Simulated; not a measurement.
The numbers below are computed, except where a source is named.
Species: the cerium ion Ce2+. Configuration: [Xe] 4f1 5d1 (not the ground configuration). Code: a radial shooting solver on a logarithmic mesh with Libxc functionals. Model: scalar-relativistic Kohn-Sham, PBE, spin-unpolarised, spherical densities, finite nucleus; Fermi nuclear charge, rms radius 4.8771 fm.

Radial electron density D(r) = 4 pi r^2 rho(r):

r (bohr)  D(r) (e/bohr)
0.00101           2.817
0.001379          4.751
0.00187           7.784
0.002554          12.65
0.003461          19.74
0.004691          29.68
0.006409          42.79
0.008686          57.06
0.01187           69.91
0.01608           76.15
0.02197           73.67
0.02978           67.66
0.04068           70.61
0.05513           87.48
0.07471           100.2
0.1021            88.10
0.1383            73.39
0.189             83.60
0.2561            78.30
0.3499            41.45
0.4742            32.14
0.6479            35.54
0.878             20.09
1.19              9.979
1.626             7.325
2.203             3.523
3.01             0.8542
4.079            0.1394
5.573           0.01443
7.553         0.0006370

D(r) has 4 maxima, at r = 0.0171, 0.0759, 0.213, 0.593 bohr, and minima at 0.0330, 0.141, 0.434 bohr, inside which lie 1.96, 11.14, 28.98 electrons.

The calculation behind this needed 0.12 s of wall time on one thread of Arm Neoverse V2. The host was shared with other jobs, which can slow a run.
